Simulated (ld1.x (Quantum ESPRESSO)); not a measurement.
## Configuration tests for Ac (TM)

* Element: actinium
* Generator: ld1.x (Quantum ESPRESSO) 7.5
* Type: norm-conserving Troullier–Martins (Kleinman–Bylander form)
* Functional: PBE
* Relativity: scalar-relativistic
* Frozen core: [Xe] 4f14 5d10
* Valence charge: 11
* Reference configuration: 5f0 6s2 6p6 6d1 7s0 7p0 (charge +2)
* Partial waves: 6s (bound): rc 2.40 bohr; 6p (bound): rc 2.15 bohr; 6d (bound): rc 2.60 bohr; 5f (bound, empty): rc 2.20 bohr
* Local potential: all-electron potential smoothed inside 1.60 bohr (lloc = -2)
* Core correction: Bessel-smoothed model core inside 1.50 bohr

Energies are relative to the spin-unpolarised reference configuration 5f0 6s2 6p6 6d1 7s0 7p0; without spin polarisation the order of configurations can differ from experiment. Not all tests gave a result: 3 of 7 tests not solved or not reliable. Left out of the table: 5f0 6s2 6p6 6d1 7s2 7p0 (solver errors, printed error -9.6 eV); 5f0 6s2 6p6 6d1 7s1 7p0 (solver errors, printed error -2.6 eV); 5f0 6s1 6p6 6d1 7s2 7p0 (solver errors, printed error -11.4 eV).

| valence configuration | charge | ΔE all-electron (eV) | error AE − PS (meV) |
| --- | --- | --- | --- |
| 5f0 6s2 6p6 6d0 7s0 7p0 | +3 | 17.081 | -1.3 |
| 5f0 6s2 6p6 6d2 7s0 7p0 | +1 | -9.948 | -0.1 |

What are ΔE and the potential's error for 5f0 6s2 6p6 6d1 7s0 7p1?

ΔE = -7.690 eV all-electron; the error (AE − PS) is +67 meV.

What are ΔE and the potential's error for 5f0 6s2 6p6 6d1 7s0 7p2?

ΔE = -11.686 eV all-electron; the error (AE − PS) is +87 meV.

Levels in the configuration 5f0 6s2 6p6 6d0 7s0 7p0:

```
level  all-electron (eV)  pseudo (eV)
   6s            -62.176      -62.110
   6p            -41.242      -41.221
```

Note: ghost state, extra bound levels that the all-electron valence spectrum of the same l lacks: s at -24.4 eV. A true bound ghost makes a file unfit for plane-wave use.

The run behind this took 2.9 s (wall time) on one thread (processor not recorded).
